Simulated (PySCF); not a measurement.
Isomers of C8H9Cl. Method used: PBE0-D3(BJ)/def2-SVP geometry optimisation, gas phase in PySCF. Energies are electronic, without zero-point or thermal terms, for one conformer each. No frequencies were run at this level. Point groups hold within 0.08 Å.

Question: Rank from lowest to highest electronic energy at this level (kcal/mol).
A. `[CH3:1][CH2:2][c:3]1[cH:4][cH:5][c:6]([Cl:7])[cH:8][cH:9]1` with C1–C2–C3–C4 89°
B. `[Cl:1][CH2:2][C:3]1=[CH:4][C:5]2([CH:6]=[CH:7]1)[CH2:8][CH2:9]2` with Cl1–C2–C3–C4 121°
C. `[Cl:1]/[CH:2]=[CH:3]/[C:4]#[C:5][CH:6]1[CH2:7][CH2:8][CH2:9]1` with C5–C6–C7–C8 143°, C6–C7–C8–C9 -20°, C7–C8–C9–C6 20°, C5–C6–C9–C8 -143°
D. `[CH:1]#[C:2][C@:3]1([CH2:4][Cl:5])[CH:6]=[CH:7][CH2:8][CH2:9]1` with C2–C3–C4–Cl5 60°, C2–C3–C6–C7 -138°, C6–C7–C8–C9 14°, C7–C8–C9–C3 -23°, C2–C3–C9–C8 145°
E. `[CH:1]#[C:2][C:3]([Cl:4])=[C:5]1[CH2:6][CH2:7][CH2:8][CH2:9]1` with C3–C5–C6–C7 171°, C5–C6–C7–C8 30°, C6–C7–C8–C9 -39°, C7–C8–C9–C5 33°
F. `[CH3:1][CH2:2][c:3]1[cH:4][cH:5][cH:6][c:7]([Cl:8])[cH:9]1` with C1–C2–C3–C4 -89°

Answer: F (0.0), A (0.2), B (41.3), E (58.6), D (65.8), C (78.0).

As drawn, the lowest has an aromatic ring, which the highest lacks; the highest has a four-membered ring, a C≡C bond and a C=C bond outside aromatic rings, which the lowest lacks. Neighbours under 2.5 kcal/mol apart (CCc1cccc(Cl)c1 and CCc1ccc(Cl)cc1) can change places with a better method, another conformer or zero-point energy.

```csv
SMILES,E (Eh),E rel (kcal/mol),dipole (D),point group,"A, B, C (MHz)"
CCc1cccc(Cl)c1,-769.60632,0.0,1.86,C1,"2466, 853.1, 668.6"
CCc1ccc(Cl)cc1,-769.60604,0.2,2.03,Cs,"4381, 666.7, 612.1"
ClCC1=CC2(C=C1)CC2,-769.54049,41.3,2.85,C1,"4079, 674.1, 643.1"
C#CC(Cl)=C1CCCC1,-769.51285,58.6,2.17,C1,"2123, 996.1, 695.0"
C#C[C@]1(CCl)C=CCC1,-769.50143,65.8,2.12,C1,"1909, 1130, 872.3"
Cl/C=C/C#CC1CCC1,-769.48199,78.0,2.00,–,"5980, 366.6, 365.1"
```

Question: As an exercise, what shares would exp(−E/RT) give at 1000 K from these electronic energies alone (no entropy, no degeneracies)?

Answer: RT = 1.987 kcal/mol: CCc1cccc(Cl)c1 52.2 %, CCc1ccc(Cl)cc1 47.8 %, ClCC1=CC2(C=C1)CC2 under 0.1 %, C#CC(Cl)=C1CCCC1 under 0.1 %, C#C[C@]1(CCl)C=CCC1 under 0.1 %, Cl/C=C/C#CC1CCC1 under 0.1 %.

Time and hardware: 6 timed runs behind this (PBE0-D3(BJ)/def2-SVP geometry optimisation; inputs of 18 atoms) took 74 s to 4.4 min of wall time each (median 99 s), on one thread (processor not recorded).
